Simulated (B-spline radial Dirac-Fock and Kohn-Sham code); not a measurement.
**Pa²⁺: scattering cross sections and density moments**

System: Pa²⁺ in the configuration [Rn] 5f2 6d1.

Level of theory: Dirac-Fock orbitals of the configuration average with a finite nucleus; a radial B-spline solver.

| Property | Result |
| --- | --- |
| Sum of ⟨r⟩ | 49.62 bohr |
| Sum of ⟨r²⟩ | 62.84 bohr² |
| Sum of ⟨1/r⟩ | 770.71 per bohr |
| Langevin diamagnetic susceptibility | -49.8 × 10⁻⁶ cm³/mol |
| Lamb shielding (α²/3)Σ⟨1/r⟩ | 13680 ppm |

Coherent scattering is the Thomson cross section weighted by f₀², without anomalous dispersion; incoherent scattering is Klein-Nishina weighted by S. The Lamb formula is the non-relativistic shielding expression. Electron correlation is left out.

| hν (keV) | coherent (b) | incoherent (b) | incoherent per electron (b) |
| --- | --- | --- | --- |
| 1 | 5102 | 0.9942 | 0.0112 |
| 8.0478 | 2523 | 13.54 | 0.152 |
| 10 | 2121 | 16.02 | 0.180 |
| 20 | 1034 | 24.72 | 0.278 |
| 30 | 609.2 | 29.51 | 0.332 |
| 50 | 295.0 | 34.36 | 0.386 |
| 100 | 96.63 | 36.33 | 0.408 |
| 1000 | 1.414 | 18.57 | 0.209 |

Incoherent scattering overtakes coherent scattering between 100 and 1000 keV.

Values without a named source are computed, but for edge energies of neutral atoms, which are taken from tables.
